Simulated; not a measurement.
Isoelectronic series with 47 electrons, each ion in its NIST ground configuration. Method: scalar-relativistic Kohn-Sham, SCAN, spin-polarised, spherical densities, finite nucleus; open shells are filled with parallel spins first (spin-orbit coupling, left out, can overturn this in heavy ions); meta-GGA in the generalised Kohn-Sham scheme; Fermi nuclear charge, rms radius of each element as measured or else 0.836 A^(1/3) + 0.57 fm; computed with a radial shooting solver on a logarithmic mesh with Libxc functionals. Total energies (hartree) and mean radii <r> (bohr):

ion    configuration  E (hartree)   4f up  4d down   4d up
Eu16+  [Kr] 4d10 4f1  -10763.9321  0.6402   0.6090  0.6087
Er21+  [Kr] 4d10 4f1  -12919.1353  0.5260   0.5263  0.5260
Ta26+  [Kr] 4d10 4f1  -15303.8383  0.4503   0.4640  0.4637
Pt31+  [Kr] 4d10 4f1  -17928.7241  0.3954   0.4152  0.4149
Bi36+  [Kr] 4d10 4f1  -20806.5285  0.3532   0.3757  0.3754
Np46+  [Kr] 4d10 4f1  -27385.4215  0.2921   0.3156  0.3154
Cf51+  [Kr] 4d10 4f1  -31127.8952  0.2691   0.2921  0.2920
Lr56+  [Kr] 4d10 4f1  -35208.0485  0.2494   0.2718  0.2717

Estimate the row of Ra41+ ([Kr] 4d10 4f1).

Answer. E (hartree) -23952.2989; 4f up 0.3196; 4d down 0.3431; 4d up 0.3428.

Cost: 9 timed runs behind this needed 0.18 to 0.21 s of wall time each (median 0.2 s), on one thread (processor not recorded).
